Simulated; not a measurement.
Reactions of AlH₅S₂Si (`[SiH3][S][AlH][SH]`).

Calculated with an electronic-structure code (gas phase, PBE0-D4/def2-TZVP geometries, no zero-point term in ΔE). CBS: MP2 limit from def2 TZ/QZ plus the TZ coupled-cluster correction, frozen cores. This one scheme is used for every species, atoms too. DFT in def2-TZVPP. No spin–orbit coupling; open shells (•) take unrestricted orbitals. Spin–orbit coupling would lower the free atoms: a little for Al, S, Si. Bonds to Ga are less sure, by a few kJ/mol each and by 10 to 20 or more in all where they break to atoms, as the def2 sets lack core-valence functions. Scalar relativity is left out up to krypton. One conformer a species, not always the lowest.

```json
{"reaction": "`[SiH3][S][AlH][SH]` → `[SH][AlH][SH]` + `[SiH2]`", "r2SCAN-D4 (kJ/mol)": "318", "PBE0-D4 (kJ/mol)": "311", "ωB97M-V (kJ/mol)": "291", "HF/CBS(def2) (kJ/mol)": "274", "CCSD(T)/CBS(def2) (kJ/mol)": "298"}
{"reaction": "`[SiH3][S][AlH][SH]` + `[OH][Al]([F])[CH2][SiH3]` → `[SiH3][CH2][AlH][S][SiH3]` + `[OH][Al]([F])[SH]`", "r2SCAN-D4 (kJ/mol)": "11", "PBE0-D4 (kJ/mol)": "10", "ωB97M-V (kJ/mol)": "11", "HF/CBS(def2) (kJ/mol)": "10", "CCSD(T)/CBS(def2) (kJ/mol)": "10"}
{"reaction": "`[SiH3][S][AlH][SH]` + CH₄ → `[CH3][AlH][S][SiH3]` + H₂S", "r2SCAN-D4 (kJ/mol)": "122", "PBE0-D4 (kJ/mol)": "120", "ωB97M-V (kJ/mol)": "116", "HF/CBS(def2) (kJ/mol)": "119", "CCSD(T)/CBS(def2) (kJ/mol)": "119"}
{"reaction": "`[SiH3][S][AlH][SH]` + CH₃NH₂ → `C[NH][AlH][SH]` + `[SiH3]S`", "r2SCAN-D4 (kJ/mol)": "32", "PBE0-D4 (kJ/mol)": "37", "ωB97M-V (kJ/mol)": "30", "HF/CBS(def2) (kJ/mol)": "25", "CCSD(T)/CBS(def2) (kJ/mol)": "32"}
{"reaction": "`[SiH3][S][AlH][SH]` + CH₃OH → `C[O][AlH][S][SiH3]` + H₂S", "r2SCAN-D4 (kJ/mol)": "-18", "PBE0-D4 (kJ/mol)": "-11", "ωB97M-V (kJ/mol)": "-21", "HF/CBS(def2) (kJ/mol)": "-30", "CCSD(T)/CBS(def2) (kJ/mol)": "-18"}
{"reaction": "`[SiH3][S][AlH][SH]` + `F[SiH]1CC1` → `[AlH2][S][SiH3]` + `F[Si]1(S)CC1`", "r2SCAN-D4 (kJ/mol)": "56", "PBE0-D4 (kJ/mol)": "54", "ωB97M-V (kJ/mol)": "54", "HF/CBS(def2) (kJ/mol)": "56", "CCSD(T)/CBS(def2) (kJ/mol)": "57"}
{"reaction": "`[SiH3][S][AlH][SH]` → Al• + 5 H• + 2 S• + Si•", "r2SCAN-D4 (kJ/mol)": "2671", "PBE0-D4 (kJ/mol)": "2627", "ωB97M-V (kJ/mol)": "2673", "HF/CBS(def2) (kJ/mol)": "1985", "CCSD(T)/CBS(def2) (kJ/mol)": "2666"}
{"reaction": "`[SiH3][S][AlH][SH]` + `CNC` → `C[N](C)[AlH][SH]` + `[SiH3]S`", "r2SCAN-D4 (kJ/mol)": "35", "PBE0-D4 (kJ/mol)": "39", "ωB97M-V (kJ/mol)": "32", "HF/CBS(def2) (kJ/mol)": "34", "CCSD(T)/CBS(def2) (kJ/mol)": "34"}
{"reaction": "`[SiH3][S][AlH][SH]` + `[OH][GaH][F]` → `[F][GaH][O][SiH3]` + `[SH][AlH][SH]`", "r2SCAN-D4 (kJ/mol)": "-39", "PBE0-D4 (kJ/mol)": "-32", "ωB97M-V (kJ/mol)": "-43", "HF/CBS(def2) (kJ/mol)": "-72", "CCSD(T)/CBS(def2) (kJ/mol)": "-42"}
{"reaction": "`[SiH3][S][AlH][SH]` + `[CH3][Al]([OH])[SH]` → `[CH3][AlH][S][SiH3]` + `[OH][Al]([SH])[SH]`", "r2SCAN-D4 (kJ/mol)": "9", "PBE0-D4 (kJ/mol)": "9", "ωB97M-V (kJ/mol)": "9", "HF/CBS(def2) (kJ/mol)": "5", "CCSD(T)/CBS(def2) (kJ/mol)": "9"}
```

Largest T1 diagnostic: 0.018, for Al•.

Wall times of runs on species here (3 to 14 atoms): PBE0-D4/def2-TZVPP single point (23 runs), 0.25 to 16 s each on 2 to 4 threads, plus one NVIDIA H100 GPU for one of the runs; r2SCAN-D4/def2-TZVPP single point (23 runs), 0.45 to 13 s each on 2 to 4 threads, plus one NVIDIA H100 GPU for one of the runs; B97M-V/def2-TZVPP single point (20 runs), 0.55 to 25 s each on 2 to 4 threads, plus one NVIDIA H100 GPU for one of the runs; CCSD(T)/def2-TZVPP single point (23 runs), 0.3 s to 20 min each on 2 to 4 threads, plus one NVIDIA H100 GPU for 2 of the runs; PBE0-D4/def2-TZVP relaxation (23 runs), 0.6 s to 2.1 min each on 2 to 4 threads, plus one NVIDIA H100 GPU for 2 of the runs; PBE0-D4/def2-TZVP vibrational analysis (19 runs), 0.9 s to 5.4 min each on 2 to 4 threads, plus one NVIDIA H100 GPU for one of the runs. They ran on various AMD EPYC, Arm Neoverse and Intel Xeon processors (where recorded). Some hosts and some GPUs were shared, so the times are rough. The program was a development build.
